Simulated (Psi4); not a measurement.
The Psi4 input:
```
memory 2 GB

molecule mol {
1 2
C     2.082903   -0.157738    0.015069
N     0.713104    0.161016   -0.057481
C     0.156027    1.202339   -0.829411
C    -1.354532    0.980024   -0.835615
C    -1.601674   -0.114053    0.195732
C    -0.255873   -0.681092    0.535840
O     0.049279   -1.631597    1.187466
H     2.702999    0.730373   -0.112362
H     2.372456   -0.872918   -0.770988
H     2.277628   -0.667577    0.965139
H     0.593956    1.240072   -1.837035
H     0.415941    2.175685   -0.377208
H    -1.908501    1.890992   -0.605564
H    -1.682579    0.668082   -1.830456
H    -2.030195    0.275018    1.125580
H    -2.288775   -0.890941   -0.144164
}

set {
  basis sto-3g
  reference uhf
}

energy('ccsd(t)')
print_variables()
```

Give the nuclear repulsion energy at the level CCSD(T)/STO-3G (Psi4 1.11).

317.5975 Eh

What number of basis functions does CCSD(T)/STO-3G give?

44

What is the computed MP2 correlation energy (CCSD(T)/STO-3G)?

-0.3259 Eh

Estimate the SCF-reference <S^2> that CCSD(T)/STO-3G returns for this input.

1.027

These values belong to the state on which the SCF converged, which isn't shown to be the lowest.
